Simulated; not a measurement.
Nudged elastic band run: C2H8BFOSi

Input:

```yaml
crystal:
  periodic: [false, false, false]
  atoms:
    - { symbol: B, position_ang: [-0.362532, -1.026665, 1.64507] }
    - { symbol: Si, position_ang: [0.413818, 0.904292, 1.646963] }
    - { symbol: O, position_ang: [0.055989, 1.139122, -0.128386] }
    - { symbol: C, position_ang: [0.391426, 0.211869, -0.951135] }
    - { symbol: C, position_ang: [-0.411581, -0.010566, -2.188605] }
    - { symbol: F, position_ang: [-0.202741, -1.400438, 0.203243] }
    - { symbol: H, position_ang: [0.345823, -1.73619, 2.331963] }
    - { symbol: H, position_ang: [-1.534885, -0.979416, 1.951337] }
    - { symbol: H, position_ang: [1.903068, 1.142749, 1.708849] }
    - { symbol: H, position_ang: [-0.208784, 2.145414, 2.215438] }
    - { symbol: H, position_ang: [1.399118, -0.226447, -0.882713] }
    - { symbol: H, position_ang: [-1.450972, 0.312084, -2.033733] }
    - { symbol: H, position_ang: [-0.376493, -1.075508, -2.465725] }
    - { symbol: H, position_ang: [0.025846, 0.570399, -3.023566] }
basis:
  gaussian: { orbitals: "6-31G*" }
hamiltonian:
  xc: blyp
  dispersion: d4
neb:
  order_check: false
  images: 9
  f_tol: 0.03
  max_iterations: 60
  final_atoms:
    - { symbol: B, position_ang: [-0.12637148, -0.70532187, 2.69547659] }
    - { symbol: Si, position_ang: [0.84762709, 0.84461255, 1.98957642] }
    - { symbol: O, position_ang: [-0.03379157, 0.92707814, 0.07498871] }
    - { symbol: C, position_ang: [0.23506785, -0.09423912, -0.92788342] }
    - { symbol: C, position_ang: [-0.40130057, 0.27928151, -2.25603856] }
    - { symbol: F, position_ang: [-0.27607265, -1.30564699, -0.48711677] }
    - { symbol: H, position_ang: [0.22251009, -1.19223463, 3.74566488] }
    - { symbol: H, position_ang: [-1.24032058, -1.00594537, 2.33191467] }
    - { symbol: H, position_ang: [2.121432, 0.30199161, 1.35382169] }
    - { symbol: H, position_ang: [-1.00891336, 0.97940627, 0.21814989] }
    - { symbol: H, position_ang: [1.33183804, -0.15435523, -0.94730088] }
    - { symbol: H, position_ang: [-1.49778434, 0.33512407, -2.15056084] }
    - { symbol: H, position_ang: [-0.16735529, -0.4898752, -3.0080565] }
    - { symbol: H, position_ang: [-0.01946523, 1.25082326, -2.60363589] }
  initial_path:
    images:
      - { positions_ang: [[-0.362532, -1.026665, 1.64507], [0.413818, 0.904292, 1.646963], [0.055989, 1.139122, -0.128386], [0.391426, 0.211869, -0.951135], [-0.411581, -0.010566, -2.188605], [-0.202741, -1.400438, 0.203243], [0.345823, -1.73619, 2.331963], [-1.534885, -0.979416, 1.951337], [1.903068, 1.142749, 1.708849], [-0.208784, 2.145414, 2.215438], [1.399118, -0.226447, -0.882713], [-1.450972, 0.312084, -2.033733], [-0.376493, -1.075508, -2.465725], [0.025846, 0.570399, -3.023566]] }
      - { positions_ang: [[-0.36263647, -0.96283122, 1.84854595], [0.42009244, 0.86020386, 1.6270889], [-0.03223856, 1.06772316, -0.1026957], [0.38291339, 0.15248582, -0.94307882], [-0.39262796, 0.01930285, -2.2117967], [-0.1512192, -1.39984343, 0.05232958], [0.32516395, -1.70453586, 2.47695004], [-1.53125159, -0.89349494, 2.14222849], [1.89892535, 0.98883584, 1.6540032], [-0.23166101, 2.02499077, 1.97531033], [1.39144645, -0.16016014, -0.89651627], [-1.43880367, 0.24030209, -2.07828769], [-0.2781004, -0.96066364, -2.58003005], [-0.01290273, 0.69838384, -2.93505125]] }
      - { positions_ang: [[-0.36274094, -0.89899745, 2.0520219], [0.42636688, 0.81611573, 1.60721481], [-0.12046613, 0.99632432, -0.0770054], [0.37440079, 0.09310264, -0.93502265], [-0.37367492, 0.0491717, -2.23498839], [-0.0996974, -1.39924886, -0.09858384], [0.3045049, -1.67288172, 2.62193708], [-1.52761818, -0.80757387, 2.33311998], [1.89478271, 0.83492267, 1.59915739], [-0.25453801, 1.90456754, 1.73518265], [1.3837749, -0.09387329, -0.91031954], [-1.42663534, 0.16852018, -2.12284238], [-0.17970779, -0.84581927, -2.6943351], [-0.05165147, 0.82636867, -2.8465365]] }
      - { positions_ang: [[-0.36284542, -0.83516367, 2.25549785], [0.43264131, 0.77202759, 1.58734071], [-0.20869369, 0.92492549, -0.05131511], [0.36588818, 0.03371946, -0.92696647], [-0.35472187, 0.07904055, -2.25818009], [-0.0481756, -1.39865428, -0.24949726], [0.28384585, -1.64122759, 2.76692412], [-1.52398477, -0.72165281, 2.52401147], [1.89064006, 0.68100951, 1.54431159], [-0.27741502, 1.78414431, 1.49505498], [1.37610334, -0.02758643, -0.92412282], [-1.41446701, 0.09673828, -2.16739707], [-0.08131519, -0.73097491, -2.80864015], [-0.0904002, 0.95435351, -2.75802175]] }
      - { positions_ang: [[-0.36294989, -0.7713299, 2.4589738], [0.43891575, 0.72793946, 1.56746662], [-0.29692125, 0.85352665, -0.02562481], [0.35737558, -0.02566372, -0.9189103], [-0.33576883, 0.1089094, -2.28137178], [0.0033462, -1.39805971, -0.40041068], [0.26318681, -1.60957345, 2.91191116], [-1.52035136, -0.63573174, 2.71490296], [1.88649742, 0.52709634, 1.48946579], [-0.30029202, 1.66372108, 1.2549273], [1.36843179, 0.03870042, -0.93792609], [-1.40229867, 0.02495637, -2.21195176], [0.01707741, -0.61613054, -2.92294521], [-0.12914893, 1.08233834, -2.669507]] }
      - { positions_ang: [[-0.36305436, -0.70749612, 2.66244974], [0.44519019, 0.68385132, 1.54759252], [-0.38514881, 0.78212781, 6.549e-05], [0.34886297, -0.0850469, -0.91085412], [-0.31681579, 0.13877825, -2.30456348], [0.054868, -1.39746514, -0.5513241], [0.24252776, -1.57791931, 3.0568982], [-1.51671795, -0.54981068, 2.90579445], [1.88235477, 0.37318318, 1.43461998], [-0.32316903, 1.54329786, 1.01479963], [1.36076024, 0.10498728, -0.95172936], [-1.39013034, -0.04682554, -2.25650645], [0.11547001, -0.50128618, -3.03725026], [-0.16789766, 1.21032318, -2.58099225]] }
      - { positions_ang: [[-0.31571778, -0.70706127, 2.66905511], [0.52567757, 0.71600357, 1.6359893], [-0.31487736, 0.81111787, 0.01505013], [0.32610395, -0.08688535, -0.91425998], [-0.33371275, 0.1668789, -2.2948585], [-0.01132013, -1.37910151, -0.53848263], [0.23852422, -1.50078237, 3.19465153], [-1.46143847, -0.64103762, 2.79101849], [1.93017022, 0.35894486, 1.41846033], [-0.4603179, 1.43051954, 0.85546968], [1.3549758, 0.05311878, -0.95084367], [-1.41166114, 0.02956438, -2.23531732], [0.05890495, -0.49900399, -3.03141151], [-0.13821118, 1.21842319, -2.58552098]] }
      - { positions_ang: [[-0.26838121, -0.70662642, 2.67566048], [0.60616495, 0.74815581, 1.72438608], [-0.24460592, 0.84010794, 0.03003478], [0.30334492, -0.08872379, -0.91766584], [-0.3506097, 0.19497956, -2.28515351], [-0.07750826, -1.36073788, -0.52564117], [0.23452069, -1.42364544, 3.33240487], [-1.406159, -0.73226455, 2.67624254], [1.97798566, 0.34470655, 1.40230067], [-0.59746676, 1.31774122, 0.69613973], [1.34919136, 0.00125028, -0.94995797], [-1.43319194, 0.1059543, -2.2141282], [0.00233989, -0.49672179, -3.02557275], [-0.10852469, 1.22652321, -2.5900497]] }
      - { positions_ang: [[-0.22104463, -0.70619157, 2.68226585], [0.68665233, 0.78030806, 1.81278286], [-0.17433447, 0.86909801, 0.04501942], [0.2805859, -0.09056223, -0.9210717], [-0.36750666, 0.22308021, -2.27544853], [-0.14369639, -1.34237425, -0.5127997], [0.23051716, -1.3465085, 3.47015821], [-1.35087953, -0.82349149, 2.56146658], [2.02580111, 0.33046823, 1.38614101], [-0.73461563, 1.20496291, 0.53680978], [1.34340692, -0.05061823, -0.94907227], [-1.45472274, 0.18234422, -2.19293908], [-0.05422517, -0.49443959, -3.019734], [-0.0788382, 1.23462322, -2.59457843]] }
      - { positions_ang: [[-0.17370806, -0.70575672, 2.68887122], [0.76713971, 0.8124603, 1.90117964], [-0.10406302, 0.89808807, 0.06000407], [0.25782688, -0.09240067, -0.92447756], [-0.38440362, 0.25118086, -2.26574355], [-0.20988452, -1.32401062, -0.49995823], [0.22651363, -1.26937156, 3.60791155], [-1.29560005, -0.91471843, 2.44669063], [2.07361655, 0.31622992, 1.36998135], [-0.8717645, 1.09218459, 0.37747984], [1.33762248, -0.10248673, -0.94818658], [-1.47625354, 0.25873414, -2.17174996], [-0.11079023, -0.4921574, -3.01389525], [-0.04915171, 1.24272324, -2.59910716]] }
      - { positions_ang: [[-0.12637148, -0.70532187, 2.69547659], [0.84762709, 0.84461255, 1.98957642], [-0.03379157, 0.92707814, 0.07498871], [0.23506785, -0.09423912, -0.92788342], [-0.40130057, 0.27928151, -2.25603856], [-0.27607265, -1.30564699, -0.48711677], [0.22251009, -1.19223463, 3.74566488], [-1.24032058, -1.00594537, 2.33191467], [2.121432, 0.30199161, 1.35382169], [-1.00891336, 0.97940627, 0.21814989], [1.33183804, -0.15435523, -0.94730088], [-1.49778434, 0.33512407, -2.15056084], [-0.16735529, -0.4898752, -3.0080565], [-0.01946523, 1.25082326, -2.60363589]] }
```

Run as:

```bash
$ dft run input.yaml --threads 2 --pin off --max-ram 3072MiB --backend cpu --events-out ev --progress --plain --runs-dir out
```

Output, in part (warnings, iteration lines):

```
NEB end point (image 0): max|allowed force component| = 1.524e-2 eV/Å (the criterion of neb.relax_end_points is 1.000e-2)
NEB end point (image 10): max|allowed force component| = 1.670e-2 eV/Å (the criterion of neb.relax_end_points is 1.000e-2)
NEB iter   1: max|band force component| = 1.166e1 eV/Å  barrier→ = 5.4937 eV  barrier← = 2.9623 eV  Δτ_max = 0.1993 Å  (331 SCF iters)
NEB iter   2: max|band force component| = 3.924e0 eV/Å  barrier→ = 4.3810 eV  barrier← = 1.8497 eV  Δτ_max = 0.1975 Å  (315 SCF iters)
NEB iter   3: max|band force component| = 2.260e0 eV/Å  barrier→ = 3.8971 eV  barrier← = 1.3657 eV  Δτ_max = 0.1998 Å  (282 SCF iters)
NEB iter   4: max|band force component| = 1.557e0 eV/Å  barrier→ = 3.6795 eV  barrier← = 1.1482 eV  Δτ_max = 0.1990 Å  (281 SCF iters)
NEB iter   5: max|band force component| = 1.183e0 eV/Å  barrier→ = 3.6064 eV  barrier← = 1.0751 eV  Δτ_max = 0.2000 Å  (284 SCF iters)
NEB iter   6: max|band force component| = 8.126e-1 eV/Å  barrier→ = 3.5206 eV  barrier← = 0.9893 eV  Δτ_max = 0.2000 Å  (291 SCF iters)
NEB iter   7: max|band force component| = 7.321e-1 eV/Å  barrier→ = 3.4008 eV  barrier← = 0.8695 eV  Δτ_max = 0.2000 Å  (272 SCF iters)
NEB iter   8: max|band force component| = 8.608e-1 eV/Å  barrier→ = 3.2599 eV  barrier← = 0.7285 eV  Δτ_max = 0.1009 Å  (270 SCF iters)
NEB iter   9: max|band force component| = 7.033e-1 eV/Å  barrier→ = 3.1404 eV  barrier← = 0.6091 eV  Δτ_max = 0.2000 Å  (280 SCF iters)
NEB iter  10: max|band force component| = 1.082e0 eV/Å  barrier→ = 3.0960 eV  barrier← = 0.5647 eV  Δτ_max = 0.1008 Å  (286 SCF iters)
NEB iter  11: max|band force component| = 5.205e-1 eV/Å  barrier→ = 2.9286 eV  barrier← = 0.3972 eV  Δτ_max = 0.1008 Å  (281 SCF iters)
NEB iter  12: max|band force component| = 3.774e-1 eV/Å  barrier→ = 2.8938 eV  barrier← = 0.3625 eV  CI = image 7  Δτ_max = 0.0997 Å  (278 SCF iters)
NEB iter  13: max|band force component| = 1.229e0 eV/Å  barrier→ = 2.9572 eV  barrier← = 0.4258 eV  CI = image 7  Δτ_max = 0.0503 Å  (284 SCF iters)
NEB iter  14: max|band force component| = 1.200e0 eV/Å  barrier→ = 3.0240 eV  barrier← = 0.4926 eV  CI = image 7  Δτ_max = 0.1002 Å  (290 SCF iters)
NEB iter  15: max|band force component| = 1.100e0 eV/Å  barrier→ = 3.0984 eV  barrier← = 0.5670 eV  CI = image 7  Δτ_max = 0.2000 Å  (283 SCF iters)
NEB iter  16: max|band force component| = 7.291e-1 eV/Å  barrier→ = 3.2023 eV  barrier← = 0.6710 eV  CI = image 7  Δτ_max = 0.2000 Å  (282 SCF iters)
NEB iter  17: max|band force component| = 5.482e-1 eV/Å  barrier→ = 3.2815 eV  barrier← = 0.7501 eV  CI = image 7  Δτ_max = 0.2000 Å  (278 SCF iters)
NEB iter  18: max|band force component| = 1.061e0 eV/Å  barrier→ = 3.3677 eV  barrier← = 0.8364 eV  CI = image 7  Δτ_max = 0.1005 Å  (268 SCF iters)
NEB iter  19: max|band force component| = 5.280e-1 eV/Å  barrier→ = 3.3430 eV  barrier← = 0.8117 eV  CI = image 7  Δτ_max = 0.1981 Å  (282 SCF iters)
NEB iter  20: max|band force component| = 4.947e-1 eV/Å  barrier→ = 3.3272 eV  barrier← = 0.7958 eV  CI = image 7  Δτ_max = 0.0964 Å  (278 SCF iters)
NEB iter  21: max|band force component| = 4.705e-1 eV/Å  barrier→ = 3.3196 eV  barrier← = 0.7883 eV  CI = image 7  Δτ_max = 0.1531 Å  (285 SCF iters)
NEB iter  22: max|band force component| = 5.015e-1 eV/Å  barrier→ = 3.3135 eV  barrier← = 0.7822 eV  CI = image 7  Δτ_max = 0.0763 Å  (286 SCF iters)
NEB iter  23: max|band force component| = 2.770e-1 eV/Å  barrier→ = 3.3084 eV  barrier← = 0.7770 eV  CI = image 7  Δτ_max = 0.0771 Å  (283 SCF iters)
NEB iter  24: max|band force component| = 2.973e-1 eV/Å  barrier→ = 3.3032 eV  barrier← = 0.7718 eV  CI = image 7  Δτ_max = 0.0384 Å  (284 SCF iters)
NEB iter  25: max|band force component| = 1.958e-1 eV/Å  barrier→ = 3.3011 eV  barrier← = 0.7697 eV  CI = image 7  Δτ_max = 0.0383 Å  (287 SCF iters)
NEB iter  26: max|band force component| = 4.786e-1 eV/Å  barrier→ = 3.2991 eV  barrier← = 0.7677 eV  CI = image 7  Δτ_max = 0.0192 Å  (287 SCF iters)
NEB iter  27: max|band force component| = 1.360e-1 eV/Å  barrier→ = 3.2980 eV  barrier← = 0.7667 eV  CI = image 7  Δτ_max = 0.0384 Å  (292 SCF iters)
NEB iter  28: max|band force component| = 7.588e-2 eV/Å  barrier→ = 3.2961 eV  barrier← = 0.7648 eV  CI = image 7  Δτ_max = 0.0384 Å  (287 SCF iters)
NEB iter  29: max|band force component| = 6.934e-2 eV/Å  barrier→ = 3.2943 eV  barrier← = 0.7629 eV  CI = image 7  Δτ_max = 0.0384 Å  (286 SCF iters)
NEB iter  30: max|band force component| = 8.613e-2 eV/Å  barrier→ = 3.2925 eV  barrier← = 0.7612 eV  CI = image 7  Δτ_max = 0.0384 Å  (285 SCF iters)
NEB iter  31: max|band force component| = 1.142e-1 eV/Å  barrier→ = 3.2909 eV  barrier← = 0.7595 eV  CI = image 7  Δτ_max = 0.0384 Å  (286 SCF iters)
NEB iter  32: max|band force component| = 1.315e-1 eV/Å  barrier→ = 3.2894 eV  barrier← = 0.7581 eV  CI = image 7  Δτ_max = 0.0384 Å  (289 SCF iters)
NEB iter  33: max|band force component| = 1.475e-1 eV/Å  barrier→ = 3.2882 eV  barrier← = 0.7569 eV  CI = image 7  Δτ_max = 0.0384 Å  (287 SCF iters)
NEB iter  34: max|band force component| = 2.267e-1 eV/Å  barrier→ = 3.2877 eV  barrier← = 0.7563 eV  CI = image 7  Δτ_max = 0.0192 Å  (286 SCF iters)
NEB iter  35: max|band force component| = 2.150e-1 eV/Å  barrier→ = 3.2870 eV  barrier← = 0.7557 eV  CI = image 7  Δτ_max = 0.0384 Å  (294 SCF iters)
NEB iter  36: max|band force component| = 2.193e-1 eV/Å  barrier→ = 3.2866 eV  barrier← = 0.7553 eV  CI = image 7  Δτ_max = 0.0771 Å  (288 SCF iters)
NEB iter  37: max|band force component| = 1.976e-1 eV/Å  barrier→ = 3.2865 eV  barrier← = 0.7551 eV  CI = image 7  Δτ_max = 0.0768 Å  (280 SCF iters)
NEB iter  38: max|band force component| = 2.004e-1 eV/Å  barrier→ = 3.2864 eV  barrier← = 0.7551 eV  CI = image 7  Δτ_max = 0.0383 Å  (290 SCF iters)
NEB iter  39: max|band force component| = 1.601e-1 eV/Å  barrier→ = 3.2864 eV  barrier← = 0.7550 eV  CI = image 7  Δτ_max = 0.0383 Å  (284 SCF iters)
NEB iter  40: max|band force component| = 1.777e-1 eV/Å  barrier→ = 3.2863 eV  barrier← = 0.7550 eV  CI = image 7  Δτ_max = 0.0383 Å  (294 SCF iters)
NEB iter  41: max|band force component| = 1.702e-1 eV/Å  barrier→ = 3.2863 eV  barrier← = 0.7550 eV  CI = image 7  Δτ_max = 0.0766 Å  (285 SCF iters)
NEB iter  42: max|band force component| = 2.536e-1 eV/Å  barrier→ = 3.2863 eV  barrier← = 0.7550 eV  CI = image 7  Δτ_max = 0.0383 Å  (281 SCF iters)
NEB iter  43: max|band force component| = 1.731e-1 eV/Å  barrier→ = 3.2863 eV  barrier← = 0.7550 eV  CI = image 7  Δτ_max = 0.0767 Å  (291 SCF iters)
NEB iter  44: max|band force component| = 2.460e-1 eV/Å  barrier→ = 3.2863 eV  barrier← = 0.7550 eV  CI = image 7  Δτ_max = 0.0768 Å  (269 SCF iters)
NEB iter  45: max|band force component| = 2.769e-1 eV/Å  barrier→ = 3.2863 eV  barrier← = 0.7550 eV  CI = image 7  Δτ_max = 0.0769 Å  (268 SCF iters)
NEB iter  46: max|band force component| = 3.265e-1 eV/Å  barrier→ = 3.2863 eV  barrier← = 0.7549 eV  CI = image 7  Δτ_max = 0.0383 Å  (250 SCF iters)
NEB iter  47: max|band force component| = 2.921e-1 eV/Å  barrier→ = 3.2863 eV  barrier← = 0.7549 eV  CI = image 7  Δτ_max = 0.0382 Å  (251 SCF iters)
NEB iter  48: max|band force component| = 2.050e-1 eV/Å  barrier→ = 3.2863 eV  barrier← = 0.7549 eV  CI = image 7  Δτ_max = 0.0383 Å  (233 SCF iters)
NEB iter  49: max|band force component| = 1.377e-1 eV/Å  barrier→ = 3.2863 eV  barrier← = 0.7549 eV  CI = image 7  Δτ_max = 0.0383 Å  (247 SCF iters)
NEB iter  50: max|band force component| = 1.343e-1 eV/Å  barrier→ = 3.2863 eV  barrier← = 0.7549 eV  CI = image 7  Δτ_max = 0.0382 Å  (234 SCF iters)
NEB iter  51: max|band force component| = 1.061e-1 eV/Å  barrier→ = 3.2863 eV  barrier← = 0.7549 eV  CI = image 7  Δτ_max = 0.0384 Å  (238 SCF iters)
NEB iter  52: max|band force component| = 1.423e-1 eV/Å  barrier→ = 3.2863 eV  barrier← = 0.7549 eV  CI = image 7  Δτ_max = 0.0383 Å  (244 SCF iters)
NEB iter  53: max|band force component| = 1.641e-1 eV/Å  barrier→ = 3.2863 eV  barrier← = 0.7549 eV  CI = image 7  Δτ_max = 0.0383 Å  (239 SCF iters)
NEB iter  54: max|band force component| = 1.380e-1 eV/Å  barrier→ = 3.2863 eV  barrier← = 0.7549 eV  CI = image 7  Δτ_max = 0.0766 Å  (256 SCF iters)
NEB iter  55: max|band force component| = 1.504e-1 eV/Å  barrier→ = 3.2863 eV  barrier← = 0.7549 eV  CI = image 7  Δτ_max = 0.0765 Å  (254 SCF iters)
NEB iter  56: max|band force component| = 2.353e-1 eV/Å  barrier→ = 3.2863 eV  barrier← = 0.7549 eV  CI = image 7  Δτ_max = 0.0765 Å  (248 SCF iters)
NEB iter  57: max|band force component| = 2.086e-1 eV/Å  barrier→ = 3.2863 eV  barrier← = 0.7549 eV  CI = image 7  Δτ_max = 0.1533 Å  (252 SCF iters)
NEB iter  58: max|band force component| = 3.077e-1 eV/Å  barrier→ = 3.2863 eV  barrier← = 0.7549 eV  CI = image 7  Δτ_max = 0.1534 Å  (243 SCF iters)
NEB iter  59: max|band force component| = 3.570e-1 eV/Å  barrier→ = 3.2863 eV  barrier← = 0.7549 eV  CI = image 7  Δτ_max = 0.1523 Å  (245 SCF iters)
NEB iter  60: max|band force component| = 5.247e-1 eV/Å  barrier→ = 3.2863 eV  barrier← = 0.7549 eV  CI = image 7  Δτ_max = 0.1532 Å  (238 SCF iters)
Error: NEB band did not converge after 60 iterations: max|band force component| = 5.25e-1 eV/Å (threshold 3.0e-2); raise `neb.max_iterations` in a new run, which can start from the last band evaluated (`neb.initial_path`, with `crystal.atoms` and `neb.final_atoms` set to its first and last images), …
```

It did not converge within its limit. The band didn't meet its force threshold, so its energies are provisional: the largest band force was still 0.52 eV/Å, and over the last iterations the top stayed at 3.29 eV. The orbitals stay closed-shell, which can raise the energy where a bond breaks towards radicals; this wasn't checked here.

Final band (atoms are numbered from 1 in the order of the input):

```json
{"image": "0", "path coordinate (Å)": "0.00", "energy (kcal/mol)": "0.0", "B1–F6 (Å)": "1.50", "Si2–H10 (Å)": "1.50", "O3–H10 (Å)": "2.56"}
{"image": "1", "path coordinate (Å)": "1.47", "energy (kcal/mol)": "2.5", "B1–F6 (Å)": "1.54", "Si2–H10 (Å)": "1.50", "O3–H10 (Å)": "2.58"}
{"image": "2", "path coordinate (Å)": "2.94", "energy (kcal/mol)": "1.3", "B1–F6 (Å)": "1.49", "Si2–H10 (Å)": "1.51", "O3–H10 (Å)": "2.63"}
{"image": "3", "path coordinate (Å)": "4.41", "energy (kcal/mol)": "3.1", "B1–F6 (Å)": "1.55", "Si2–H10 (Å)": "1.51", "O3–H10 (Å)": "2.72"}
{"image": "4", "path coordinate (Å)": "5.76", "energy (kcal/mol)": "1.3", "B1–F6 (Å)": "1.51", "Si2–H10 (Å)": "1.51", "O3–H10 (Å)": "2.65"}
{"image": "5", "path coordinate (Å)": "7.11", "energy (kcal/mol)": "9.2", "B1–F6 (Å)": "2.46", "Si2–H10 (Å)": "1.50", "O3–H10 (Å)": "2.62"}
{"image": "6", "path coordinate (Å)": "8.46", "energy (kcal/mol)": "12.9", "B1–F6 (Å)": "3.18", "Si2–H10 (Å)": "1.50", "O3–H10 (Å)": "2.53"}
{"image": "7", "path coordinate (Å)": "9.81", "energy (kcal/mol)": "75.8", "B1–F6 (Å)": "3.17", "Si2–H10 (Å)": "1.72", "O3–H10 (Å)": "1.26"}
{"image": "8", "path coordinate (Å)": "11.39", "energy (kcal/mol)": "61.5", "B1–F6 (Å)": "3.08", "Si2–H10 (Å)": "2.44", "O3–H10 (Å)": "0.98"}
{"image": "9", "path coordinate (Å)": "12.97", "energy (kcal/mol)": "59.0", "B1–F6 (Å)": "3.22", "Si2–H10 (Å)": "2.49", "O3–H10 (Å)": "0.99"}
{"image": "10", "path coordinate (Å)": "14.55", "energy (kcal/mol)": "58.4", "B1–F6 (Å)": "3.24", "Si2–H10 (Å)": "2.57", "O3–H10 (Å)": "0.99"}
```

Run time: 14 min on 2 threads of AMD EPYC 9R14 (Zen 4), on a shared host, peak memory 0.17 GiB.
